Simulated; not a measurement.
The numbers below are computed, except where a source is named.
Valence configurations of No III (all share [Rn]). Level of theory: Dirac Kohn-Sham, PBE, spin-unpolarised, spherical densities, finite nucleus; open shells fill j = l - 1/2 first; Fermi nuclear charge, rms radius 5.9 fm (estimated from 0.836 A^(1/3) + 0.57 fm) (a radial shooting solver on a logarithmic mesh with Libxc functionals). Energies are relative to 5f14; eigenvalues in eV.

| valence | E (eV) | e(5f5/2) | e(5f7/2) | e(6d3/2) | e(7p1/2) | e(7s1/2) |
|---|---|---|---|---|---|---|
| 5f14 | 0.000 | -22.020 | -19.677 | - | - | - |
| 5f13 7s1 | 5.741 | -28.508 | -26.054 | - | - | -17.983 |
| 5f13 7p1 | 10.631 | -29.607 | -27.150 | - | -13.709 | - |
| 5f12 7p2 | 27.050 | -37.559 | -34.986 | - | -15.510 | - |
| 5f12 6d1 7s1 | 17.237 | -33.419 | -30.858 | -17.718 | - | -18.854 |
| 5f12 6d1 7p1 | 22.390 | -34.479 | -31.916 | -18.523 | -14.284 | - |
| 5f13 6d1 | 7.722 | -26.698 | -24.250 | -15.000 | - | - |
| 5f13.5 7s0.5 | 2.300 | -25.194 | -22.796 | - | - | -17.083 |
| 5f12 6d2 | 18.568 | -31.486 | -28.931 | -16.461 | - | - |
| 5f11 6d2 7p1 | 37.467 | -39.437 | -36.768 | -19.984 | -14.779 | - |

NIST lists [Rn] 5f14 as the ground configuration; this level of theory agrees among the configurations tried. The energies are those of spherical spin-averaged densities, not of single terms.

Cost: 10 timed runs behind this took 0.23 to 0.27 s of wall time each (median 0.24 s), on one thread (processor not recorded).
